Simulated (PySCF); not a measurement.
**Which determinant of InAt lies lowest?**

Unrestricted PBE0; In def2-SVP with ECP28, At def2-SVP with ECP60; scalar-relativistic core potentials (PySCF 2.14). Outer shells of the fragments: In 4d10 5s2 5p1; At 5d10 6s2 6p5.

Followed along the bond (rough minima from three points):

```
2Ms+1  unpaired  ⟨S²⟩ at the start  R at minimum (Å)  Te (eV)
    1      none               0.00              2.88     0.00
    3  σ ↑, π ↑               2.01              2.88     2.93
```

Solutions found at the starting distance of 2.815 Å, counted from the lowest of them; the search is not exhaustive and high or unbound solutions are not listed, so other states can lie among these:

| 2Ms+1 | unpaired | term | E (eV) | ⟨S²⟩ | ⟨Lz²⟩ | μ (D) |
| --- | --- | --- | --- | --- | --- | --- |
| 1 | none | ¹Σ⁺ | 0.00 | 0.00 | 0.00 | -3.00 |
| 3 | σ ↑, π ↑ | ³Π | 2.93 | 2.01 | 1.00 | -0.88 |
| 1 | σ ↓, π ↑ | mixed | 3.26 | 1.01 | 1.00 | -0.34 |
| 3 | π ↑↑ | mixed | 3.96 | 2.00 | 2.01 | 3.39 |
| 3 | π ↑↑ | mixed | 4.10 | 2.00 | 2.01 | 3.39 |
| 3 | σ ↑↑ | ³Σ⁺ | 4.48 | 2.00 | 0.00 | -0.44 |
| 3 | σ ↑, π ↑ | ³Π | 5.46 | 2.00 | 1.00 | 3.37 |

A term symbol is given only where ⟨S²⟩ and ⟨Lz²⟩ are close to those of a pure state; real π, δ and φ orbitals otherwise mix terms. A positive dipole means In(−)At(+).

Spin–orbit coupling is left out, which matters for elements this heavy, above all for dissociation energies. Counting both spins, an empty level lies below a filled one in some of these solutions, because spin and occupation are held.

Cost: the PySCF run behind this (2 atoms in its input) took 7.2 s (wall time) on one thread of Intel Xeon Platinum 8259CL (Skylake/Cascade Lake). The host was shared, so the time is rough.
